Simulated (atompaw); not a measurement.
# Scattering properties, PAW (atompaw) potential for terbium

Tb, PAW, made with atompaw 4.2.0.5 (PBEsol, scalar-relativistic). Core [Kr] 4d10, reference 4f9 5s2 5p6 5d0 6s2 6p0. Waves: 5s (bound); 6s (bound); 5p (bound); 6p (bound, empty); 5d (bound, empty); 5d channel at 1.6 Ry; 4f (bound); 4f channel at 2.75 Ry. Local part: bessel scheme, radius 2.25 bohr. Core correction: smooth core density matched at 2.15 bohr. Augmentation charge: sinc compensation charge, radius 2.20 bohr; PAW radius 2.45 bohr; waves and projectors: bloechl.

The phase is arctan(r·u′/u) with u = r·R(r), unwrapped; energies in Ry, scanned from -5 to 5 Ry. A pole is an energy at which the radial function vanishes at the test radius. The pseudo phase is shifted by a multiple of π to meet the all-electron one at the reference energy, and phase errors are pseudo minus all-electron; the curves can meet again beyond the range given. Levels narrower than the energy grid can be missing from the lists of poles.

Task: For each channel, where are the poles, and over which energies does the pseudopotential scatter like the atom?

Result:

```csv
channel,radius (bohr),reference energy (Ry),"poles, all-electron","poles, pseudo",unbroken range about the reference energy with phases within 0.05 rad,phase error 1 Ry above the reference energy (rad)
s,2.46,-0.27,-3.29,"-3.29, 4.74",the whole range,-0.004
p,2.46,-0.08,-1.35,-1.35,the whole range,-0.000
d,2.46,-0.10,1.48,1.48,the whole range,-0.000
f,2.46,-0.23,-0.15,-0.14,the whole range,+0.007
```

Phases in the s channel:

```csv
E (Ry),all-electron,pseudo
-5.00,1.329,1.329
-4.76,1.311,1.311
-4.52,1.286,1.285
-4.28,1.244,1.244
-4.04,1.158,1.158
-3.80,0.845,0.844
-3.56,-1.073,-1.073
-3.32,-1.552,-1.552
-3.08,-1.660,-1.660
-2.84,-1.711,-1.711
-2.60,-1.744,-1.744
-2.36,-1.770,-1.771
-2.12,-1.794,-1.794
-1.88,-1.817,-1.817
-1.64,-1.841,-1.842
-1.40,-1.868,-1.868
-1.16,-1.898,-1.898
-0.92,-1.933,-1.933
-0.68,-1.976,-1.976
-0.44,-2.031,-2.031
-0.20,-2.103,-2.103
0.04,-2.202,-2.202
0.28,-2.345,-2.346
0.52,-2.560,-2.561
0.76,-2.877,-2.881
1.00,-3.285,-3.293
1.24,-3.678,-3.688
1.48,-3.968,-3.978
1.72,-4.162,-4.171
1.96,-4.292,-4.300
2.20,-4.383,-4.391
2.44,-4.449,-4.457
2.68,-4.500,-4.508
2.92,-4.540,-4.548
3.16,-4.572,-4.581
3.40,-4.599,-4.608
3.64,-4.622,-4.632
3.88,-4.642,-4.653
4.12,-4.660,-4.671
4.36,-4.675,-4.688
4.60,-4.690,-4.704
4.84,-4.703,-4.719
```

Run time: the atompaw run behind this took 37 s on one thread (processor not recorded).
